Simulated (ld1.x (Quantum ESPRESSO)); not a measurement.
**Scattering properties, ultrasoft potential for Po (Z = 84)**

ld1.x (Quantum ESPRESSO) 7.5 input, shortened:

```
&input
   title='Po', zed=84., rel=2, dft='PBE', iswitch=3,
   config='[Xe] 4f14 5d10 5f-2 6s2 6p2.5', rel_dist='average'
 /
 &inputp
   pseudotype=3, tm=.true., lloc=-1, rcloc=1.20,
   nlcc=.true., new_core_ps=.true., rcore=0.60
 /
8
5S  1  0   2.00   0.00  1.05  1.20  0.0
6S  2  0   2.00   0.00  1.05  1.20  0.0
5P  2  1   6.00   0.00  1.20  1.35  0.0
6P  3  1   2.50   0.00  1.20  1.35  0.0
5D  3  2  10.00   0.00  1.00  1.15  0.0
5D  3  2   0.00  -3.10  1.00  1.15  0.0
5F  4  3  -2.00   0.10  1.15  1.35  0.0
5F  4  3  -2.00   1.65  1.15  1.35  0.0
 &test
   configts(1)='5s2 5p6 5d10 6s2 6p2.5'
 /
```

Open shells are filled in proportion to 2j + 1 (rel_dist='average').

The phase is arctan(r·u′/u) with u = r·R(r), unwrapped; energies in Ry, scanned from -16 to 5 Ry. A pole is an energy at which the radial function vanishes at the test radius. The pseudo phase is shifted by a multiple of π to meet the all-electron one at the reference energy, and phase errors are pseudo minus all-electron; the curves can meet again beyond the range given. Levels narrower than the energy grid can be missing from the lists of poles. n/a: not evaluated, since a narrow level or a reset projector energy made the automatic matching unsafe.

```json
{"channel": "s", "radius (bohr)": "1.49", "reference energy (Ry)": "-2.15", "poles, all-electron": "-13.03", "poles, pseudo": "-13.60, 2.56", "unbroken range about the reference energy with phases within 0.05 rad": "not even at the reference energy", "phase error 1 Ry above the reference energy (rad)": "+0.353"}
{"channel": "p1/2", "radius (bohr)": "1.49", "reference energy (Ry)": "-1.41", "poles, all-electron": "-9.42", "poles, pseudo": "-10.03, -2.95", "unbroken range about the reference energy with phases within 0.05 rad": "not even at the reference energy", "phase error 1 Ry above the reference energy (rad)": "+0.283"}
{"channel": "p3/2", "radius (bohr)": "1.49", "reference energy (Ry)": "-1.19", "poles, all-electron": "-6.88", "poles, pseudo": "-8.56, -6.55", "unbroken range about the reference energy with phases within 0.05 rad": "not even at the reference energy", "phase error 1 Ry above the reference energy (rad)": "+0.129"}
{"channel": "d3/2", "radius (bohr)": "1.49", "reference energy (Ry)": "-3.56", "poles, all-electron": "-0.94", "poles, pseudo": "-1.52", "unbroken range about the reference energy with phases within 0.05 rad": "not even at the reference energy", "phase error 1 Ry above the reference energy (rad)": "-0.088"}
{"channel": "d5/2", "radius (bohr)": "1.49", "reference energy (Ry)": "-3.30", "poles, all-electron": "-0.42", "poles, pseudo": "-1.02", "unbroken range about the reference energy with phases within 0.05 rad": "not even at the reference energy", "phase error 1 Ry above the reference energy (rad)": "-0.092"}
{"channel": "f5/2", "radius (bohr)": "1.49", "reference energy (Ry)": "0.10", "poles, all-electron": "none", "poles, pseudo": "none", "unbroken range about the reference energy with phases within 0.05 rad": "n/a", "phase error 1 Ry above the reference energy (rad)": "n/a"}
{"channel": "f7/2", "radius (bohr)": "1.49", "reference energy (Ry)": "0.10", "poles, all-electron": "-13.44", "poles, pseudo": "none", "unbroken range about the reference energy with phases within 0.05 rad": "not even at the reference energy", "phase error 1 Ry above the reference energy (rad)": "-0.455"}
```

An occupied level of the Bessel-basis test differs from the generator's by 3.31 Ry, so cutoffs and ghosts were not judged. The potential misses its own reference levels by up to 12.5 eV, so it is not fit for use.

Phases in the s channel:

| E (Ry) | all-electron | pseudo |
| --- | --- | --- |
| -16.00 | 1.281 | 1.246 |
| -15.52 | 1.244 | 1.166 |
| -15.04 | 1.174 | 0.925 |
| -14.56 | 0.994 | -0.532 |
| -14.08 | 0.005 | -1.409 |
| -13.60 | -1.321 | -1.570 |
| -13.12 | -1.550 | -1.634 |
| -12.64 | -1.631 | -1.670 |
| -12.16 | -1.675 | -1.694 |
| -11.68 | -1.703 | -1.712 |
| -11.20 | -1.724 | -1.726 |
| -10.72 | -1.741 | -1.739 |
| -10.24 | -1.757 | -1.750 |
| -9.76 | -1.771 | -1.760 |
| -9.28 | -1.784 | -1.770 |
| -8.80 | -1.797 | -1.780 |
| -8.32 | -1.811 | -1.790 |
| -7.84 | -1.825 | -1.800 |
| -7.36 | -1.840 | -1.811 |
| -6.88 | -1.857 | -1.823 |
| -6.40 | -1.875 | -1.835 |
| -5.92 | -1.895 | -1.848 |
| -5.44 | -1.918 | -1.863 |
| -4.96 | -1.944 | -1.879 |
| -4.48 | -1.974 | -1.897 |
| -4.00 | -2.011 | -1.918 |
| -3.52 | -2.055 | -1.942 |
| -3.04 | -2.109 | -1.970 |
| -2.56 | -2.177 | -2.005 |
| -2.08 | -2.265 | -2.048 |
| -1.60 | -2.382 | -2.104 |
| -1.12 | -2.539 | -2.180 |
| -0.64 | -2.749 | -2.290 |
| -0.16 | -3.015 | -2.463 |
| 0.32 | -3.316 | -2.760 |
| 0.80 | -3.603 | -3.272 |
| 1.28 | -3.839 | -3.889 |
| 1.76 | -4.019 | -4.325 |
| 2.24 | -4.152 | -4.587 |
| 2.72 | -4.253 | -4.766 |
| 3.20 | -4.329 | -4.915 |
| 3.68 | -4.389 | -5.064 |
| 4.16 | -4.437 | -5.238 |
| 4.64 | -4.476 | -5.468 |

Cost: the run behind this took 5 s of wall time on one thread (processor not recorded).
